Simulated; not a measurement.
No3+, configuration [Xe] 4f14 5d10 5f(up 6.5, down 6.5) 6p6 6s(up 1, down 1) (fractional occupations, a model configuration).

Method: scalar-relativistic Kohn-Sham, LDA (Slater exchange, Perdew-Wang correlation), spin-polarised, spherical densities, finite nucleus; Fermi nuclear charge, rms radius 5.9 fm (estimated from 0.836 A^(1/3) + 0.57 fm); computed with a radial shooting solver on a logarithmic mesh with Libxc functionals.

Energy parts (eV):
total: -993826.52
kinetic: 1227659.76
electron-nucleus: -2568112.07
Hartree: 361682.69
exchange-correlation: -15056.89

Orbitals (lengths in bohr, moments of r in powers of bohr; <r^-3> diverges for s and p1/2; r(90%) holds 90 % of the orbital's charge):
[
 {"orbital": "1s", "occ.": "2", "eigenvalue (eV)": "-149862.6", "r(90%)": "0.0218", "<r^-3>": "-"},
 {"orbital": "2s", "occ.": "2", "eigenvalue (eV)": "-29224.86", "r(90%)": "0.0766", "<r^-3>": "-"},
 {"orbital": "2p", "occ.": "6", "eigenvalue (eV)": "-23283.57", "r(90%)": "0.0770", "<r^-3>": "74660"},
 {"orbital": "3s", "occ.": "2", "eigenvalue (eV)": "-7634.005", "r(90%)": "0.186", "<r^-3>": "-"},
 {"orbital": "3p", "occ.": "6", "eigenvalue (eV)": "-6022.370", "r(90%)": "0.199", "<r^-3>": "18870"},
 {"orbital": "3d", "occ.": "10", "eigenvalue (eV)": "-4840.109", "r(90%)": "0.188", "<r^-3>": "1885"},
 {"orbital": "4s", "occ.": "2", "eigenvalue (eV)": "-2076.088", "r(90%)": "0.386", "<r^-3>": "-"},
 {"orbital": "4p", "occ.": "6", "eigenvalue (eV)": "-1551.945", "r(90%)": "0.427", "<r^-3>": "5237"},
 {"orbital": "4d", "occ.": "10", "eigenvalue (eV)": "-1101.704", "r(90%)": "0.451", "<r^-3>": "486.1"},
 {"orbital": "4f", "occ.": "14", "eigenvalue (eV)": "-651.9119", "r(90%)": "0.451", "<r^-3>": "112.7"},
 {"orbital": "5s", "occ.": "2", "eigenvalue (eV)": "-504.4286", "r(90%)": "0.768", "<r^-3>": "-"},
 {"orbital": "5p", "occ.": "6", "eigenvalue (eV)": "-334.5360", "r(90%)": "0.881", "<r^-3>": "1386"},
 {"orbital": "5d", "occ.": "10", "eigenvalue (eV)": "-178.5408", "r(90%)": "1.04", "<r^-3>": "108.5"},
 {"orbital": "5f", "occ.": "13", "eigenvalue (eV)": "-36.9772", "r(90%)": "1.60", "<r^-3>": "13.91"},
 {"orbital": "6s", "occ.": "2", "eigenvalue (eV)": "-94.4806", "r(90%)": "1.69", "<r^-3>": "-"},
 {"orbital": "6p", "occ.": "6", "eigenvalue (eV)": "-55.0113", "r(90%)": "2.17", "<r^-3>": "212.8"}
]

The highest occupied level is 5f at -36.977 eV. The electron density at the nucleus is 1.629e+07 e/bohr^3 (large components only). The density falls to 0.001 e/bohr^3 at r = 3.24 bohr.

Timing: the run behind this took 8.8 s of wall time on one thread (processor not recorded).
